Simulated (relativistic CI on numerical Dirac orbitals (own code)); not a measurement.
# Electric-dipole lines of Ds⁸⁸⁺

Method of calculation: Dirac-Coulomb-Breit CI, KLI orbitals optimised for each configuration, a model potential for QED, unscaled Slater integrals (own radial code, finite nucleus).

CI space (outside the closed core [Ne]): 3s2 3p6 3d4, 3s2 3p5 3d5, 3s2 3p4 3d6, 3s 3p6 3d5, 3p6 3d6, 3s 3p5 3d6, 3s2 3p6 3d3 4s, 3s2 3p6 3d3 4p, 3s2 3p6 3d3 4d, 3s2 3p5 3d4 4s, 3s2 3p6 3d3 4f, 3s2 3p6 3d2 4s2, 3s2 3p6 3d2 4s 4p, 3s2 3p6 3d2 4s 4d, 3s2 3p6 3d3 5s, 3s2 3p6 3d2 4p2. Levels of other configurations are missing.

```tsv
λ vac (Å)	Lower	Upper	A (s⁻¹)	gf	Branching (%)
11.597	3s2 3p6 3d4 3G_4 [14]	3s2 3p5 3d5 3G°_3 [134]	6.10e+12	8.61e-01	53.6
11.616	3s2 3p6 3d4 3H_4 [8]	3s2 3p5 3d5 3G°_3 [123]	6.04e+12	8.55e-01	61.2
11.652	3s2 3p6 3d4 3F_4 [17]	3s2 3p5 3d5 3D°_3 [143]	1.05e+13	1.49e+00	93.6
11.658	3s2 3p6 3d4 1I_6 [11]	3s2 3p5 3d5 1H°_5 [127]	9.28e+12	2.08e+00	90.6
11.658	3s2 3p6 3d4 5D_4 [24]	3s2 3p5 3d5 3G°_3 [179]	8.30e+12	1.18e+00	72.2
11.661	3s2 3p6 3d4 5D_2 [6]	3s2 3p5 3d5 5P°_1 [118]	1.00e+13	6.12e-01	83.4
11.673	3s2 3p6 3d4 1D_2 [4]	3s2 3p5 3d5 3D°_1 [68]	1.03e+13	6.32e-01	95.6
11.686	3s2 3p6 3d4 3H_6 [26]	3s2 3p5 3d5 3G°_5 [182]	1.07e+13	2.40e+00	89.3
11.693	3s2 3p6 3d4 3F_3 [5]	3s2 3p5 3d5 3D°_2 [69]	9.75e+12	9.99e-01	95.4
11.707	3s2 3p5 3d5 3F°_4 [18]	3s2 3p4 3d6 3F_4 [140]	6.52e+12	1.21e+00	64.5
11.708	3s2 3p6 3d4 1G_4 [3]	3s2 3p5 3d5 1G°_4 [64]	1.03e+13	1.90e+00	89.5
11.709	3s2 3p6 3d4 5D_1 [2]	3s2 3p5 3d5 3D°_1 [60]	1.06e+13	6.56e-01	98.4
11.726	3s2 3p6 3d4 3H_5 [10]	3s2 3p5 3d5 3G°_4 [121]	8.44e+12	1.57e+00	81.6
11.736	3s2 3p6 3d4 1G_4 [3]	3s2 3p5 3d5 3F°_3 [63]	7.87e+12	1.14e+00	78.3
11.761	3s2 3p6 3d4 3F_3 [5]	3s2 3p5 3d5 3F°_3 [67]	8.02e+12	1.16e+00	80.8
11.768	3s2 3p6 3d4 3G_5 [27]	3s2 3p5 3d5 3F°_4 [180]	7.46e+12	1.39e+00	75.9
11.790	3s2 3p6 3d4 3P_0 [1]	3s2 3p5 3d5 3D°_1 [23]	9.45e+12	5.91e-01	99.1
11.814	3s2 3p6 3d4 1D_2 [4]	3s2 3p5 3d5 3D°_2 [66]	8.67e+12	9.07e-01	83.5
11.823	3s2 3p5 3d5 3D°_3 [21]	3s2 3p4 3d6 3D_3 [144]	7.23e+12	1.06e+00	67.9
11.927	3s2 3p6 3d4 3H_5 [10]	3s2 3p5 3d5 3H°_5 [111]	7.28e+12	1.71e+00	82.5
11.937	3s2 3p6 3d4 3F_4 [17]	3s2 3p5 3d5 3F°_4 [136]	7.58e+12	1.46e+00	82.7
11.943	3s2 3p5 3d5 3H°_6 [33]	3s2 3p4 3d6 3H_6 [195]	5.51e+12	1.53e+00	69.8
11.947	3s2 3p6 3d4 1I_6 [11]	3s2 3p5 3d5 1I°_6 [112]	7.95e+12	2.21e+00	93.1
12.081	3s2 3p6 3d4 1G_4 [3]	3s2 3p5 3d5 3G°_5 [56]	2.15e+12	5.18e-01	97.9
12.111	3s2 3p5 3d5 3D°_1 [23]	3s2 3p4 3d6 3D_2 [149]	1.12e+13	1.24e+00	72.4
12.155	3s2 3p6 3d4 3F_3 [5]	3s2 3p5 3d5 3G°_4 [58]	3.13e+12	6.23e-01	82.7
12.222	3s2 3p5 3d5 3F°_4 [18]	3s2 3p4 3d6 3G_5 [129]	4.17e+12	1.03e+00	96.0
12.228	3s2 3p6 3d4 1D_2 [4]	3s2 3p5 3d5 1F°_3 [55]	2.57e+12	4.03e-01	70.5
12.269	3s2 3p6 3d4 3H_6 [26]	3s2 3p5 3d5 3H°_6 [161]	4.90e+12	1.44e+00	94.4
12.428	3s2 3p6 3d4 1G_4 [3]	3s2 3p5 3d5 3G°_5 [51]	1.52e+12	3.88e-01	97.7
```

Terms are leading LS components. Brackets give the number of a level in order of energy, since labels repeat. The list gives strong lines, with weight on those to low levels, without lines whose two gauges differ by over a factor of 2.5, among the lowest 200 of 2424 levels, so that lines to higher ones, which can be the strongest, are missing. Levels whose partners in the same complex of configurations lie outside the list can be far off, and so can their lines. Rates are taken at the computed energies, electric ones in the length gauge.

At this charge energies of transitions that change n are usually good to better than 1 %, and those within a shell (Δn = 0) to a few per cent.

LS names give the leading component of a level, which can be under half, so a name can repeat, a term be missing and a line seem to break the LS rules.

The calculation behind this took 2.4 s on one thread (processor not recorded).
